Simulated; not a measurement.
Cost and result for the atomization energy of `[OH][GeH2][CH2][SiH](O)Cl` (13 atoms, 12 bonds).

Cartesian coordinates in Å:
```
O -1.8893 -1.0422 -0.3604
Ge -0.4860 -0.8831 -1.4478
C 0.7097 0.5196 -0.7594
Si 0.3508 0.9450 0.9965
O 0.0993 -0.4755 1.7946
Cl 1.9465 1.9126 1.8776
H -1.5983 -1.2510 0.5335
H -1.0972 -0.4988 -2.8010
H 0.2791 -2.2189 -1.5255
H 1.7432 0.1735 -0.8454
H 0.6060 1.4203 -1.3702
H -0.7993 1.8607 1.1547
H 0.1356 -0.4621 2.7526
```

Total charge 0; spin multiplicity 1. Correlated methods include outer-core shells of Ge, which these sets cover unevenly. Scalar relativity is left out up to krypton. The structure was optimised at the PBE0-D4/def2-TZVP level. It is one conformer, not always the lowest. Program: an electronic-structure code. All runs use 2 threads of an AMD EPYC 7R13 on a shared host and a share of an NVIDIA H100 80 GB. Times are those of one run each, without the atoms' runs, and a repeat can differ threefold. Electronic energies, without spin–orbit coupling; frozen cores. CCSD(T)/CBS adds CCSD(T) − MP2 in def2-TZVPP to the MP2 limit, and its time is that of the two runs behind it. T1 = 0.011. With those shells the extrapolation isn't a true limit. B3LYP takes the VWN-RPA correlation (the form of Gaussian; ORCA's B3LYP/G).

CCSD(T)/CBS is a level of theory with its own doubt, some kJ/mol a heavy atom from the limit and from the frozen cores, so smaller differences don't rank the functionals.

```csv
level,functions,wall time,atomization (kJ/mol),difference from CCSD(T)/CBS,per bond
PBE-D4/def2-TZVPP (with forces),323,4.2 s,4611.5,4.4,0.4
B3LYP-D4/def2-TZVPP (with forces),323,4.7 s,4542.7,-64.4,-5.4
ωB97X-V/def2-TZVPP,323,5.5 s,4600.8,-6.3,-0.5
PBE0-D4/def2-TZVPP,323,6 s,4542.1,-65.0,-5.4
ωB97M-V/def2-TZVPP (with forces),323,7.5 s,4586.2,-20.9,-1.7
r2SCAN-D4/def2-TZVPP (with forces),323,8 s,4592.2,-14.9,-1.2
B2PLYP/def2-TZVPP,323,8 s,4511.5,-95.6,-8.0
MP2/def2-QZVPP,610,8.5 s,4640.2,33.1,2.8
CCSD(T)/def2-TZVPP,323,15 s,4484.0,-123.1,-10.3
CCSD(T)/CBS(def2),–,23 s,4607.1,0.0,0.0
```

The D4 term adds +56.9 kJ/mol with B3LYP and +30.1 kJ/mol with PBE0; it sums over pairs of atoms, weighted by their polarisabilities, and B3LYP, whose exchange is more repulsive, gets the larger term. In def2-TZVPP, CCSD(T) changes the Hartree–Fock value by +1179.7 kJ/mol (the triples alone add +69.3 kJ/mol) and MP2 changes it by +1263.3 kJ/mol; breaking electron pairs costs correlation energy, which Hartree–Fock lacks. From PBE to PBE0 (25 % exact exchange), in def2-TZVPP and without D4, the atomization energy moves by −64.3 kJ/mol: exact exchange takes away binding that semilocal exchange gives to molecules.

For some Ge, Se and Sn compounds the MP2-based and the directly extrapolated limit differ by 10 to 25 kJ/mol.
